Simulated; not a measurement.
Values are calculated unless marked as measured or tabulated.
Cn, 112 electrons, occupied as [Rn] 5f14 6d9.5 7s2 7d0.5 (fractional occupations, a model configuration). Code: a radial shooting solver on a logarithmic mesh with Libxc functionals. Model: Dirac Kohn-Sham, PBE, spin-unpolarised, spherical densities, finite nucleus; open shells are shared between the two j in proportion to 2j + 1; Fermi nuclear charge, rms radius 6.07 fm (estimated from 0.836 A^(1/3) + 0.57 fm).

Radial electron density D(r) = 4 pi r^2 rho(r):

| r (bohr) | D(r) (e/bohr) |
|---|---|
| 0.0005377 | 38.48 |
| 0.0007769 | 57.40 |
| 0.001122 | 82.79 |
| 0.001622 | 114.6 |
| 0.002343 | 150.3 |
| 0.003386 | 183.3 |
| 0.004892 | 202.7 |
| 0.007068 | 199.2 |
| 0.01021 | 178.8 |
| 0.01475 | 171.0 |
| 0.02132 | 200.4 |
| 0.0308 | 227.0 |
| 0.0445 | 199.5 |
| 0.0643 | 198.6 |
| 0.0929 | 230.1 |
| 0.1342 | 170.0 |
| 0.1955 | 177.8 |
| 0.2825 | 131.4 |
| 0.4081 | 73.55 |
| 0.5897 | 67.56 |
| 0.852 | 34.98 |
| 1.231 | 17.86 |
| 1.779 | 8.319 |
| 2.57 | 2.756 |
| 3.713 | 0.4655 |
| 5.364 | 0.03318 |
| 7.751 | 0.01397 |
| 11.2 | 0.03155 |
| 16.18 | 0.03891 |
| 23.38 | 0.01004 |
| 33.78 | 0.0004163 |

D(r) has 6 maxima, at r = 0.00556, 0.0308, 0.0893, 0.212, 0.487, 14.8 bohr, and minima at 0.0134, 0.0539, 0.154, 0.415, 6.82 bohr, inside which lie 2.25, 10.52, 30.34, 63.64, 111.51 electrons.

Time and hardware: the run behind this needed 0.28 s of wall time on one thread (processor not recorded).
